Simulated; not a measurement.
# Energy profile

The step: C₂H₉NSi (CN(C)[SiH3]) → C₂H₇NSi ([CH2][N]([CH3])[SiH2]) + H₂; bonds formed: H2–H6; bonds broken: Si1–H2, C5–H6 (atoms numbered as in the saddle structure below).

| atom | x (Å) | y (Å) | z (Å) |
| --- | --- | --- | --- |
| Si1 | -0.3032 | 1.5161 | 0.5268 |
| H2 | 1.2432 | 1.4262 | -0.7878 |
| N3 | -0.3389 | -0.1985 | 0.0552 |
| C4 | 0.1522 | -1.1679 | 1.0272 |
| C5 | -0.1380 | -0.4759 | -1.2237 |
| H6 | 1.1776 | 0.7964 | -1.3801 |
| H7 | -1.2386 | 2.1752 | -0.4363 |
| H8 | -0.9964 | 1.5196 | 1.8583 |
| H9 | 1.2082 | -1.3943 | 0.8538 |
| H10 | 0.0391 | -0.7672 | 2.0333 |
| H11 | -0.4262 | -2.0916 | 0.9536 |
| H12 | -0.6708 | 0.0924 | -1.9735 |
| H13 | 0.2919 | -1.4307 | -1.5067 |

Electronic energies by CCSD(T) at an estimated basis limit (MP2 extrapolated from triple and quadruple zeta, plus CCSD(T) − MP2 in triple zeta), on PBE0-D4/def2-TZVP structures; C2H9NSi, singlet; no counterpoise correction. Basis: def2-TZVPP and def2-QZVPP; cores frozen in the correlated methods. Extrapolation: Hartree–Fock as exp(−7.88 √X), correlation as X^−2.97.

(1) Give the profile in kJ/mol, counted from the start structure. (Judge from chemistry; the value comes from the calculation.)

No T1 diagnostic of these runs exceeds 0.020. The restricted Hartree–Fock reference is unstable towards an unrestricted one at one or more of these structures.

## Answers

(1) The calculation gives:
| point | kJ/mol |
| --- | --- |
| start structure | 0.0 |
| saddle | 295.9 |
| end structure | 259.9 |
| separated: C2H7NSi (linked as [CH2][N]([CH3])[SiH2]; Si1, N3, C4, C5, H7, H8, H9, H10, H11, H12, H13; singlet) + H2 (H2, H6; singlet) | 264.3 |

For scale, one of the runs: CCSD(T)/def2-TZVPP, 261 basis functions, launched by `dft run in.yaml --threads 4 --pin off --events-out ev --progress --plain --max-ram 9574MiB`. The run took 110 s on 4 CPU threads of an Arm Neoverse V2 (shared host), with 6.2 GiB of host memory at its peak.
